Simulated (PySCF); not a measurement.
Method: TPSSh-D3(BJ)/def2-TZVP // B3LYP-D3(BJ)/def2-SVP (PySCF 2.14.0). All species are isolated molecules in the gas phase. One relaxed conformer stands for a flexible species; it need not be the lowest. Delta-SCF ions had no search for a lower state. 

Reference species (SMILES): `Bc1c(F)cc2cccccc1-2` (neutral, multiplicity 1).

```json
{
  "vertical ionisation energy (Delta-SCF)": "7.86 eV",
  "HOMO": "-5.92 eV"
}
```

Changed species: `c1cc2cc(B)cc-2ccc1F`.

Question: Give the shifts of the vertical ionisation energy (Delta-SCF) and HOMO.

Answer: the vertical ionisation energy (Delta-SCF) falls by 0.31 eV, to 7.55 eV; the HOMO goes up by 0.33 eV, to -5.59 eV.
